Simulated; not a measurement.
An input meant for B3NH10 (charge 0, singlet; scaled by 1.12).

```yaml
crystal:
  periodic: [false, false, false]
  atoms:
    - {symbol: B, position_ang: [1.357551, 0.644526, -0.228081]}
    - {symbol: B, position_ang: [-0.316900, 0.924358, -1.164150]}
    - {symbol: H, position_ang: [1.083803, 0.850152, -1.686680]}
    - {symbol: B, position_ang: [-0.385763, 0.237490, 0.761560]}
    - {symbol: N, position_ang: [-0.666632, -1.545210, 0.726446]}
    - {symbol: H, position_ang: [0.311605, 0.530453, 1.895180]}
    - {symbol: H, position_ang: [2.044934, 1.734297, 0.184474]}
    - {symbol: H, position_ang: [2.022046, -0.549639, -0.199906]}
    - {symbol: H, position_ang: [-0.727901, 2.197703, -1.364052]}
    - {symbol: H, position_ang: [-0.965883, -0.050146, -1.869372]}
    - {symbol: H, position_ang: [-1.598432, 0.853600, 0.839997]}
    - {symbol: H, position_ang: [-1.270046, -1.820727, -0.206314]}
    - {symbol: H, position_ang: [0.338347, -2.089328, 0.660582]}
    - {symbol: H, position_ang: [-1.226717, -1.917540, 1.650305]}
basis:
  gaussian: {orbitals: def2-SVPD}
hamiltonian: {xc: {name: SVWN5}, pseudopotentials: {relativity: scalar}}
kpoints: {mp_grid: {grid: [2, 2, 2]}}
```

```sh
$ dft run in.yaml --threads 4 --pin off --events-out ev --progress --plain --max-ram 3916MiB
```

It prints (some lines left out):

```
Error: invalid value for `basis.gaussian`: such a run doesn't read kpoints; remove what it names
```

In this input the input holds a key that doesn't belong there. The input was rejected before any iteration.

Time and hardware: the calculation behind this (14 atoms in its input) lasted 0.05 s of wall time on 4 threads of Arm Neoverse V1. The host was shared, so the time is rough. The program was a development build.
